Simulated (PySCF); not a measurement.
Molfile (atoms numbered from 1):
```
C4H16N2Si2
     RDKit          3D

 24 23  0  0  0  0  0  0  0  0999 V2000
    1.5864   -1.6001   -0.3451 C   0  0  0  0  0  0  0  0  0  0  0  0
    1.3917   -0.1707   -0.3015 N   0  0  0  0  0  0  0  0  0  0  0  0
    2.6067    0.5507   -0.5836 C   0  0  0  0  0  0  0  0  0  0  0  0
    0.1265    0.5023    0.6574 Si  0  0  1  0  0  4  0  0  0  0  0  0
   -0.0551    2.3357    0.2000 C   0  0  0  0  0  0  0  0  0  0  0  0
   -1.3001   -0.4198    0.2598 N   0  0  0  0  0  0  0  0  0  0  0  0
   -1.6785   -0.4490   -1.1416 C   0  0  0  0  0  0  0  0  0  0  0  0
   -2.5123   -0.9222    1.3827 Si  0  0  0  0  0  4  0  0  0  0  0  0
    2.3339   -1.9287    0.3871 H   0  0  0  0  0  0  0  0  0  0  0  0
    1.9308   -1.8992   -1.3400 H   0  0  0  0  0  0  0  0  0  0  0  0
    0.6453   -2.0970   -0.1297 H   0  0  0  0  0  0  0  0  0  0  0  0
    3.3873    0.3366    0.1571 H   0  0  0  0  0  0  0  0  0  0  0  0
    2.4110    1.6179   -0.5796 H   0  0  0  0  0  0  0  0  0  0  0  0
    2.9882    0.2644   -1.5684 H   0  0  0  0  0  0  0  0  0  0  0  0
    0.2874    0.3624    2.1134 H   0  0  0  0  0  0  0  0  0  0  0  0
   -0.0167    2.4942   -0.8734 H   0  0  0  0  0  0  0  0  0  0  0  0
    0.7215    2.9413    0.6547 H   0  0  0  0  0  0  0  0  0  0  0  0
   -1.0084    2.7121    0.5558 H   0  0  0  0  0  0  0  0  0  0  0  0
   -0.7900   -0.4360   -1.7698 H   0  0  0  0  0  0  0  0  0  0  0  0
   -2.3016    0.4107   -1.4061 H   0  0  0  0  0  0  0  0  0  0  0  0
   -2.2455   -1.3548   -1.3588 H   0  0  0  0  0  0  0  0  0  0  0  0
   -3.0211   -2.2135    0.9040 H   0  0  0  0  0  0  0  0  0  0  0  0
   -3.6341    0.0282    1.4507 H   0  0  0  0  0  0  0  0  0  0  0  0
   -1.8652   -1.0458    2.6826 H   0  0  0  0  0  0  0  0  0  0  0  0
  1  2  1  0
  2  3  1  0
  2  4  1  0
  4  5  1  0
  4  6  1  0
  6  7  1  0
  6  8  1  0
  1  9  1  0
  1 10  1  0
  1 11  1  0
  3 12  1  0
  3 13  1  0
  3 14  1  0
  4 15  1  1
  5 16  1  0
  5 17  1  0
  5 18  1  0
  7 19  1  0
  7 20  1  0
  7 21  1  0
  8 22  1  0
  8 23  1  0
  8 24  1  0
M  END
```

- shieldings: GIAO PBE0/pcSseg-1
- coordinates at the GFN2-xTB level
- run in PySCF 2.14
- relativity neglected, fast rotation and ring inversion assumed for equivalent nuclei, isolated molecule, single conformer

References, each an isolated molecule treated in the same way: TMS for 13C (σref 186.93), 1H (σref 31.72), 29Si (σref 349.16); 15N (σref 267.73) vs NH3.

| atoms | nucleus | count | δ (ppm) |
| --- | --- | --- | --- |
| C5 | 13C | 1 | -2.5 |
| H9/H10/H11/H12/H13/H14 | 1H | 6 | 2.55 |
| H15 | 1H | 1 | 4.96 |
| C1/C3 | 13C | 2 | 38.7 |
| H19/H20/H21 | 1H | 3 | ? |
| Si8 | 29Si | 1 | -50.0 |
| C7 | 13C | 1 | 31.8 |
| H22/H23/H24 | 1H | 3 | ? |
| N2 | 15N | 1 | 25.6 |
| H16/H17/H18 | 1H | 3 | ? |
| N6 | 15N | 1 | ? |
| Si4 | 29Si | 1 | -13.3 |

Fill in the missing shifts.

Results:


- H22/H23/H24: 4.65 ppm, hydrogen on a silicon bonded to N
- H19/H20/H21: 2.71 ppm, hydrogen on a methyl carbon bonded to N; its carbon carries N, hence the downfield position
- H16/H17/H18: 0.14 ppm, hydrogen on a methyl carbon bonded to Si; an electropositive neighbour shields it, as in TMS itself
- N6: 16.4 ppm, nitrogen bonded to C, 2 Si

Shifts are as computed. Against solution values, carbons near 30 ppm lie about +3 ppm off and those near 130 ppm about +5 ppm. Of 1309 compounds with measured shifts, 239 miss one by over three times the rms of a fit or turn the order of signals round; such compounds aren't used in these exercises. Experimental scales use liquid or dissolved standards, which lie at an offset from isolated NH3 (liquid NH3: subtract about 20 ppm).

The PBE0/pcSseg-1 NMR shielding run behind this (24 atoms in its input) took 1.8 min (wall time) on one thread of Arm Neoverse N1, with a peak memory of 1.1 GiB. The host was shared, so the time is rough.
